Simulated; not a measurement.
Compare A (`O[CH2][Al]([F])[Cl]`) with its isomer B (`[OH][Al]([F])[CH2]Cl`).

Calculated with an electronic-structure code (gas phase, PBE0-D4/def2-TZVP geometries, no zero-point term in ΔE). CBS: MP2 limit from def2 TZ/QZ plus the TZ coupled-cluster correction, frozen cores. Functionals use def2-TZVPP. B3LYP here is the variant with VWN-RPA as its local correlation; programs differ in this. One conformer a species, not always the lowest. Close contacts that the SMILES don't draw, and that count in the energies: Cl···Al 2.59 Å in `[OH][Al]([F])[CH2]Cl`.

Q: Which is lower in electronic energy at CCSD(T)/CBS, and by how much? (An estimate is asked.)

A: The calculation gave: B, by 27.1 kJ/mol.

Q: Give E(B) − E(A) in kJ/mol with CCSD(T)/def2-SVP, PBE-D4, B2PLYP, CCSD(T)/def2-TZVPP, LDA (SPW92), B3LYP-D4, HF/def2-TZVPP. (Best estimate.)

A: Computed: CCSD(T)/def2-SVP -12.3, PBE-D4 -17.6, B2PLYP -25.2, CCSD(T)/def2-TZVPP -27.2, LDA (SPW92) -17.8, B3LYP-D4 -21.5, HF/def2-TZVPP -17.0. None reverses the order clearly.

Q: Does the order hold for the free energy at 298.15 K (harmonic terms from PBE0-D4)? (Estimate.)

A: The calculation gave: Yes: G(B) − G(A) = -29.8 kJ/mol, for one conformer each. Modes under 60 cm⁻¹, often nearly free rotors, make the harmonic entropy too high.

Largest T1 diagnostic: 0.012.

In def2-TZVPP, CCSD(T) changes the Hartree–Fock value by −10.2 kJ/mol (the triples alone add −1.8 kJ/mol) and MP2 changes it by −14.0 kJ/mol. Leaving LDA and LC-ωPBE aside and taking each functional with its dispersion term where it has one, the values, not all of them listed here, spread over 8.0 kJ/mol, from B2PLYP to HSE06-D4.

Wall times of runs on species here (8 atoms): PBE-D4/def2-TZVPP single point (2 runs), 3.4 to 3.8 s each; PBE0-D4/def2-TZVPP single point (2 runs), 4.2 to 4.7 s each; PBE0-D4/def2-TZVP relaxation (2 runs), 49 to 80 s each; PBE0-D4/def2-TZVP vibrational analysis (2 runs), 2.7 to 2.9 min each. They ran on 2 threads of Arm Neoverse V1 or Arm Neoverse V2. The hosts were shared with other jobs. The program was a development build.
